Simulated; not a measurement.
Species: Lv II. Configuration: [Rn] 5f14 6d9 7s2 7p4 (not the ground configuration).

Calculated with a radial shooting solver on a logarithmic mesh with Libxc functionals: Dirac Kohn-Sham, BLYP, spin-unpolarised, spherical densities, finite nucleus; open shells are shared between the two j in proportion to 2j + 1; Fermi nuclear charge, rms radius 6.12 fm (estimated from 0.836 A^(1/3) + 0.57 fm).

Energy parts (eV):
| part | energy |
|---|---|
| total | -1421524.79 |
| kinetic | 2120228.96 |
| electron-nucleus | -4018808.58 |
| Hartree | 497691.24 |
| exchange-correlation | -20636.41 |

Orbitals (lengths in bohr, moments of r in powers of bohr):
orbital     occ.  eigenvalue (eV)       <r>
1s1/2          2        -211007.5  0.009154
2s1/2          2        -43666.23   0.03748
2p1/2          2        -42740.83   0.02864
2p3/2          4        -29419.73   0.04280
3s1/2          2        -11814.19    0.1000
3p1/2          2        -11321.92   0.09192
3p3/2          4        -8080.705    0.1172
3d3/2          4        -7271.302   0.09963
3d5/2          6        -6744.712    0.1063
4s1/2          2        -3450.628    0.2148
4p1/2          2        -3200.273    0.2096
4p3/2          4        -2265.762    0.2552
4d3/2          4        -1868.724    0.2462
4d5/2          6        -1724.221    0.2579
4f5/2          6        -1204.665    0.2368
4f7/2          8        -1161.648    0.2423
5s1/2          2        -942.0920    0.4224
5p1/2          2        -826.6055    0.4270
5p3/2          4        -551.8089    0.5146
5d3/2          4        -381.6701    0.5396
5d5/2          6        -343.8477    0.5646
6s1/2          2        -200.8106    0.8437
6p1/2          2        -156.5957    0.8889
5f5/2          6        -140.7105    0.6343
5f7/2          8        -132.1704    0.6490
6p3/2          4         -93.4333     1.103
6d3/2        3.6         -40.4199     1.338
6d5/2        5.4         -34.6049     1.423
7s1/2          2         -30.7326     1.912
7p1/2    1.33333         -19.4997     2.208
7p3/2    2.66667         -11.5161     2.945

The highest occupied level is 7p3/2 at -11.516 eV. The density falls to 0.001 e/bohr^3 at r = 4.60 bohr. The electron density at the nucleus is 5.054e+07 e/bohr^3.

The calculation behind this took 0.19 s of wall time on one thread (processor not recorded).
